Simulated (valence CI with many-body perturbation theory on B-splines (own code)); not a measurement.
## E1 transitions of Db100+

Level of theory: configuration interaction combined with many-body perturbation theory (CI+MBPT): three valence electrons over a frozen Dirac-Fock core [He], radial functions for each j: 11 s, 11 p, 9 d, 7 f, 5 g, 2 h, 1 i, with the one-electron correlation potential Σ1 (screened to all orders), the two-electron term Σ2, the three-electron term Σ3, Breit, model QED; selected single and double excitations, second order for the rest (own B-spline code, finite nucleus).

No measured spectrum was set against this ion. As an estimate, large intervals hold to a few tenths of a per cent, small ones and those within an open d or f shell to about a per cent.

Lines 1 to 50 of 270 in falling wavelength, among levels below 36067 eV, chosen from the strongest by gf and those to the six lowest levels. Wavelengths and rates use the calculated energies. Electric multipoles are in the length gauge, E1 and E2 with the static RPA response of the core. Weak lines are less certain than strong ones. Lines between different terms over intervals too small for the method are left out, as are lines whose strength nearly cancels. The highest levels of a list are the least certain.

Levels are named by their leading jj configuration (3d3/2^4 stands for four electrons in 3d with j = 3/2), which in mixed levels can hold well under half, so a name can repeat and another be missing. Letters in brackets count levels of one name in rising energy.

| λ vac (nm) | Upper | Lower | A (s⁻¹) | log gf | Branch % |
| --- | --- | --- | --- | --- | --- |
| 10.57 | (2s^2 4f7/2) J=7/2 | (2s^2 4d5/2) J=5/2 | 1.76e+10 | -0.63 | 0.0 |
| 5.351 | (2s 2p1/2 4f5/2) J=3/2 | (2s 2p1/2 4d3/2) J=1/2 | 9.40e+10 | -0.79 | 0.0 |
| 5.307 | (2s 2p1/2 4f5/2) J=5/2 [b] | (2s 2p1/2 4d3/2) J=3/2 [b] | 1.06e+11 | -0.57 | 0.0 |
| 5.226 | (2s 2p1/2 4f5/2) J=5/2 [a] | (2s 2p1/2 4d3/2) J=3/2 [a] | 1.32e+11 | -0.49 | 0.0 |
| 5.210 | (2s^2 4f5/2) J=5/2 | (2s^2 4d3/2) J=3/2 | 1.36e+11 | -0.48 | 0.0 |
| 5.194 | (2s 2p1/2 4f5/2) J=7/2 | (2s 2p1/2 4d3/2) J=5/2 | 1.38e+11 | -0.35 | 0.0 |
| 4.935 | (2s 2p1/2 4d5/2) J=7/2 | (2s 2p1/2 4p3/2) J=5/2 | 2.71e+11 | -0.10 | 0.0 |
| 4.880 | (2s 2p1/2 4d5/2) J=5/2 [a] | (2s 2p1/2 4p3/2) J=3/2 [a] | 2.78e+11 | -0.23 | 0.0 |
| 4.854 | (2s 2p1/2 4d5/2) J=5/2 [b] | (2s 2p1/2 4p3/2) J=3/2 [b] | 2.40e+11 | -0.29 | 0.0 |
| 4.837 | (2s^2 4d5/2) J=5/2 | (2s^2 4p3/2) J=3/2 | 2.80e+11 | -0.23 | 0.0 |
| 4.826 | (2s 2p1/2 4d5/2) J=3/2 | (2s 2p1/2 4p3/2) J=1/2 | 2.15e+11 | -0.52 | 0.0 |
| 3.597 | (2s 2p1/2 2p3/2) J=3/2 [a] | (2s^2 2p3/2) J=3/2 | 2.73e+09 | -2.67 | 0.0 |
| 3.231 | (2s 2p1/2 2p3/2) J=5/2 | (2s^2 2p3/2) J=3/2 | 1.41e+10 | -1.88 | 14.1 |
| 2.463 | (2s 2p1/2^2) J=1/2 | (2s^2 2p1/2) J=1/2 | 5.91e+10 | -1.97 | 100.0 |
| 2.440 | (2p1/2^2 2p3/2) J=3/2 | (2s 2p1/2 2p3/2) J=3/2 [b] | 3.57e+10 | -1.90 | 0.0 |
| 2.394 | (2s 2p1/2 2p3/2) J=3/2 [b] | (2s^2 2p3/2) J=3/2 | 2.44e+10 | -2.08 | 0.0 |
| 2.375 | (2s 2p1/2 2p3/2) J=1/2 | (2s^2 2p3/2) J=3/2 | 3.50e+10 | -2.23 | 0.0 |
| 2.065 | (2s 2p1/2 3d5/2) J=7/2 | (2s 2p1/2 3p3/2) J=5/2 | 8.23e+11 | -0.38 | 0.0 |
| 2.064 | (2s 2p1/2 3d5/2) J=5/2 [a] | (2s 2p1/2 3p3/2) J=3/2 [a] | 8.35e+11 | -0.49 | 0.0 |
| 2.064 | (2p1/2^2 3d5/2) J=5/2 | (2p1/2^2 3p3/2) J=3/2 | 7.50e+11 | -0.54 | 0.0 |
| 2.048 | (2s 2p1/2 3d5/2) J=5/2 [b] | (2s 2p1/2 3p3/2) J=3/2 [b] | 7.31e+11 | -0.56 | 0.0 |
| 2.033 | (2s^2 3d5/2) J=5/2 | (2s^2 3p3/2) J=3/2 | 9.07e+11 | -0.47 | 0.0 |
| 2.031 | (2s 2p1/2 3d5/2) J=3/2 | (2s 2p1/2 3p3/2) J=1/2 | 7.34e+11 | -0.74 | 0.0 |
| 1.930 | (2p1/2^2 2p3/2) J=3/2 | (2s 2p1/2 2p3/2) J=5/2 | 1.53e+11 | -1.47 | 0.0 |
| 1.819 | (2p1/2^2 2p3/2) J=3/2 | (2s 2p1/2 2p3/2) J=3/2 [a] | 3.50e+10 | -2.16 | 0.0 |
| 1.240 | (2s 2p1/2 4d3/2) J=3/2 [b] | (2s 2p1/2 4p1/2) J=1/2 [b] | 7.28e+12 | -0.17 | 0.2 |
| 1.236 | (2s 2p1/2 4d3/2) J=1/2 | (2s 2p1/2 4p1/2) J=1/2 [b] | 1.12e+13 | -0.29 | 0.2 |
| 1.234 | (2s^2 4p3/2) J=3/2 | (2s 2p3/2 3p1/2) J=1/2 | 1.82e+12 | -0.78 | 0.8 |
| 1.223 | (2s^2 4d3/2) J=3/2 | (2s^2 4p1/2) J=1/2 | 1.35e+13 | 0.08 | 0.4 |
| 1.219 | (2s 2p1/2 4d3/2) J=3/2 [a] | (2s 2p1/2 4p1/2) J=1/2 [a] | 1.33e+13 | 0.07 | 0.7 |
| 1.219 | (2s 2p1/2 4d3/2) J=5/2 | (2s 2p1/2 4p1/2) J=3/2 | 1.35e+13 | 0.26 | 1.4 |
| 1.210 | (2s 2p1/2 4d3/2) J=3/2 [b] | (2s 2p1/2 4p1/2) J=3/2 | 6.17e+12 | -0.27 | 0.2 |
| 1.209 | (2s 2p1/2 4p3/2) J=3/2 [a] | (2p1/2 2p3/2 3p1/2) J=1/2 | 6.10e+12 | -0.27 | 1.2 |
| 1.208 | (2s 2p1/2 4p3/2) J=3/2 [b] | (2s 2p1/2 4s) J=1/2 [b] | 8.82e+12 | -0.11 | 1.0 |
| 1.206 | (2s 2p1/2 4p3/2) J=1/2 | (2s 2p1/2 4s) J=1/2 [b] | 1.39e+13 | -0.22 | 1.2 |
| 1.192 | (2s 2p1/2 4p3/2) J=5/2 | (2s 2p1/2 4s) J=3/2 | 1.52e+13 | 0.29 | 6.7 |
| 1.191 | (2s 2p1/2 4p3/2) J=3/2 [b] | (2s 2p1/2 4s) J=3/2 | 6.86e+12 | -0.23 | 0.8 |
| 1.186 | (2s^2 4p3/2) J=3/2 | (2s^2 4s) J=1/2 | 1.48e+13 | 0.10 | 6.6 |
| 1.185 | (2s 2p1/2 4p3/2) J=3/2 [a] | (2s 2p1/2 4s) J=1/2 [a] | 1.01e+13 | -0.07 | 2.0 |
| 0.5184 | (2s 2p1/2 3d3/2) J=3/2 [b] | (2s 2p1/2 3p1/2) J=1/2 [b] | 2.39e+13 | -0.41 | 0.2 |
| 0.5170 | (2s 2p1/2 3d3/2) J=1/2 | (2s 2p1/2 3p1/2) J=1/2 [b] | 3.29e+13 | -0.58 | 0.3 |
| 0.5049 | (2s^2 3d3/2) J=3/2 | (2s^2 3p1/2) J=1/2 | 4.30e+13 | -0.18 | 0.5 |
| 0.5044 | (2p1/2^2 3d3/2) J=3/2 | (2p1/2^2 3p1/2) J=1/2 | 4.49e+13 | -0.16 | 3.3 |
| 0.5022 | (2s 2p1/2 3d3/2) J=3/2 [a] | (2s 2p1/2 3p1/2) J=1/2 [a] | 4.28e+13 | -0.19 | 1.8 |
| 0.5019 | (2s 2p1/2 3p3/2) J=3/2 [b] | (2s 2p1/2 3s) J=1/2 [b] | 3.34e+13 | -0.30 | 3.0 |
| 0.5012 | (2s 2p1/2 3d3/2) J=5/2 | (2s 2p1/2 3p1/2) J=3/2 | 4.51e+13 | 0.01 | 3.5 |
| 0.5009 | (2s 2p1/2 3p3/2) J=1/2 | (2s 2p1/2 3s) J=1/2 [b] | 5.00e+13 | -0.42 | 2.7 |
| 0.4971 | (2s 2p1/2 3d3/2) J=3/2 [b] | (2s 2p1/2 3p1/2) J=3/2 | 1.97e+13 | -0.54 | 0.2 |
| 0.4958 | (2p1/2^2 3p3/2) J=3/2 | (2p1/2^2 3s) J=1/2 | 6.38e+13 | -0.03 | 4.7 |
| 0.4913 | (2s 2p1/2 3p3/2) J=3/2 [a] | (2s 2p1/2 3s) J=1/2 [a] | 6.18e+13 | -0.05 | 12.0 |

Question: How does gf follow from A for the line at 5.194 nm?

Answer: gf = 1.4992 × (2J+1)_upper × A / σ², with σ = 1925208 cm⁻¹ and 2J+1 = 8: gf = 0.447.

Timing: the run behind this took 1.7 min of wall time on one thread of Arm Neoverse V1. The host was shared with other jobs, which can slow a run.
